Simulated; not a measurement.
Consider the isomerisation: `FCB1N[SiH2]1` → `FC1NB[SiH2]1`.

Calculated with an electronic-structure code (gas phase, PBE0-D4/def2-TZVP geometries, no zero-point term in ΔE). CCSD(T)/CBS adds triple-zeta CCSD(T) − MP2 to the extrapolated MP2 energy (def2 sets, frozen cores). DFT in def2-TZVPP. B3LYP here is the variant with VWN-RPA as its local correlation; programs differ in this. One conformer a species, not always the lowest. Close contacts that the SMILES don't draw, and that count in the energies: Si···N 2.41 Å in `FC1NB[SiH2]1`.

`FCB1N[SiH2]1`:

Cartesian coordinates in Å:
```
F 1.321 -1.457 -1.742
C 0.650 -0.254 -1.575
B 0.075 -0.058 -0.138
N -0.643 0.924 0.521
Si -0.390 -0.342 1.708
H 1.348 0.557 -1.822
H -0.158 -0.214 -2.318
H -1.037 1.830 0.316
H -1.622 -1.023 2.181
H 0.456 0.036 2.868
```

`FC1NB[SiH2]1`:

Z-matrix (Å, degrees):
```
C
N 1 1.444
F 1 1.386 2 110.9
Si 1 1.943 2 89.4 3 -118.2
H 1 1.094 2 112.6 3 118.9
B 2 1.400 1 110.3 3 119.8
H 2 1.014 1 120.1 3 -62.8
H 4 1.486 1 112.2 2 116.3
H 4 1.489 1 114.8 2 -118.5
H 6 1.191 2 125.2 1 176.1
```

| species | B3LYP-D4 energy (Eh) |
| --- | --- |
| `FCB1N[SiH2]1` | -510.18926 |
| `FC1NB[SiH2]1` | -510.18336 |

(1) Work out ΔE.

Largest T1 diagnostic among the species: 0.014.

Answers

(1) ΔE = (-510.18336) − (-510.18926) = 0.00590 Eh = +15.5 kJ/mol. CCSD(T)/CBS gives +12.2 kJ/mol.

The D4 term adds −3.5 kJ/mol with B3LYP and −1.6 kJ/mol with PBE0; it sums over pairs of atoms, weighted by their polarisabilities, and B3LYP, whose exchange is more repulsive, gets the larger term.

Wall-clock times of runs on species here (10 atoms): PBE0-D4/def2-TZVPP single point (2 runs), 0.85 to 2.3 s each; B3LYP-D4/def2-TZVPP single point (2 runs), 1.4 to 3.5 s each; PBE0-D4/def2-TZVP relaxation (2 runs), 9 to 32 s each; CCSD(T)/def2-TZVPP single point (2 runs), 26 to 98 s each. They ran on 4 threads of AMD EPYC 9R45 or Arm Neoverse V1. The hosts were shared with other jobs. The program was a development build.
